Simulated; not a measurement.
C₁₃H₃₀Si₁₃⁺, a nanocrystal cut from zinc blende SiC (hydrogen-capped). The state is a doublet with charge 1. Geometry PBE-D4/def2-SVP, that of the neutral singlet; atoms count from 1.

```xyz
56

Si    1.6663   -0.9837   -1.3848
Si    2.6238   -1.1782    1.5748
Si    3.7785    1.0439   -0.3042
Si    0.8771    2.0030   -0.9383
Si    1.8322    1.8178    2.0227
Si    0.5148   -3.2033    0.4758
Si   -0.4355   -3.0025   -2.5008
Si   -1.2305   -0.0206   -2.0368
Si   -2.3906   -2.2373   -0.1781
Si   -0.2753   -0.2094    0.9141
Si   -1.0666    2.7815    1.3705
Si   -3.1803    0.7517    0.2688
Si   -2.0136    2.9697   -1.6080
C     3.1380   -0.7389   -0.2036
C     1.0207   -2.7720   -1.3070
C     1.9945   -2.9643    1.6346
C     0.2636    0.2006   -0.8757
C     1.2288    0.0165    2.0614
C     2.3645    2.1883    0.2340
C    -0.5456    3.1558   -0.4208
C     0.4234    2.9816    2.5234
C    -0.8854   -2.0135    0.9598
C    -1.8183   -1.8283   -1.9461
C    -2.6113    1.1726   -1.4974
C    -3.7719   -1.0470    0.3368
C    -1.6770    0.9825    1.4077
H     2.1010   -0.6696   -2.7975
H     3.8008   -1.0041    2.5067
H     4.2128    1.3692   -1.7128
H     4.9754    1.2252    0.5981
H     1.3061    2.3391   -2.3477
H     3.0103    1.9874    2.9539
H     0.0230   -4.6310    0.5379
H    -0.0123   -2.6872   -3.9151
H    -0.9171   -4.4332   -2.4745
H    -0.8173    0.3004   -3.4543
H    -2.8772   -3.6667   -0.1144
H    -2.1818    3.7133    1.7853
H    -4.2919    1.6868    0.6860
H    -1.5944    3.2995   -3.0201
H    -3.1240    3.9187   -1.2258
H     3.9538   -1.4281   -0.5214
H     1.8472   -3.4509   -1.6191
H     2.8128   -3.6601    1.3464
H     1.6990   -3.2214    2.6755
H     0.9045   -0.2246    3.1006
H     2.7196    3.2429    0.1769
H    -0.1759    4.2055   -0.4745
H     0.7797    4.0348    2.4966
H     0.1167    2.7675    3.5708
H    -1.1969   -2.2420    2.0056
H    -2.6832   -1.9451   -2.6386
H    -3.4723    1.0408   -2.1921
H    -4.6493   -1.1786   -0.3337
H    -4.1097   -1.2904    1.3680
H    -1.9836    0.7354    2.4508
```

Single mean-field runs in def2-SVP are fitted with def2-universal-jkfit.

(1) Estimate the Mulliken populations of the heavy atoms from the PBE0/def2-SVP orbitals of the program.

(2) Where does the spin sit?

(3) And the Mayer bond orders between heavy atoms (over 0.3)?

Answers

(1) 
```csv
atom,charge (e),spin (α − β)
Si1,0.56,0.02
Si2,0.51,0.01
Si3,0.47,0.01
Si4,0.56,0.02
Si5,0.51,0.01
Si6,0.50,-0.01
Si7,0.46,0.00
Si8,0.56,0.00
Si9,0.50,-0.02
Si10,0.50,0.00
Si11,0.50,-0.01
Si12,0.50,-0.02
Si13,0.46,0.00
C14,-0.67,0.01
C15,-0.67,0.05
C16,-0.43,0.03
C17,-0.82,0.10
C18,-0.57,0.04
C19,-0.67,0.01
C20,-0.67,0.05
C21,-0.43,0.03
C22,-0.57,0.12
C23,-0.66,0.05
C24,-0.66,0.05
C25,-0.43,0.05
C26,-0.57,0.12
```
Mulliken values depend strongly on the basis.

(2) Summed by element: Si 0.02, C 0.71, H 0.28, of 1 unpaired in all. Largest on single atoms: C22 0.12, C26 0.12, C17 0.10.

(3) Si1–C14 0.95 (1.90 Å); Si1–C15 0.90 (1.90 Å); Si1–C17 0.84 (1.91 Å); Si2–C14 0.93 (1.90 Å); Si2–C16 0.95 (1.89 Å); Si2–C18 0.90 (1.90 Å); Si3–C14 0.89 (1.90 Å); Si3–C19 0.89 (1.90 Å); Si4–C17 0.84 (1.91 Å); Si4–C19 0.95 (1.90 Å); Si4–C20 0.90 (1.90 Å); Si5–C18 0.90 (1.90 Å); Si5–C19 0.93 (1.90 Å); Si5–C21 0.95 (1.89 Å); Si6–C15 0.94 (1.90 Å); Si6–C16 0.99 (1.89 Å); Si6–C22 0.89 (1.90 Å); Si7–C15 0.91 (1.90 Å); Si7–C23 0.90 (1.90 Å); Si8–C17 0.89 (1.91 Å); Si8–C23 0.91 (1.90 Å); Si8–C24 0.91 (1.90 Å); Si9–C22 0.92 (1.90 Å); Si9–C23 0.94 (1.90 Å); Si9–C25 0.96 (1.89 Å); Si10–C17 0.93 (1.91 Å); Si10–C18 0.99 (1.91 Å); Si10–C22 0.90 (1.91 Å); Si10–C26 0.90 (1.91 Å); Si11–C20 0.94 (1.90 Å); Si11–C21 0.99 (1.89 Å); Si11–C26 0.89 (1.90 Å); Si12–C24 0.94 (1.90 Å); Si12–C25 0.96 (1.89 Å); Si12–C26 0.92 (1.90 Å); Si13–C20 0.91 (1.90 Å); Si13–C24 0.90 (1.90 Å).
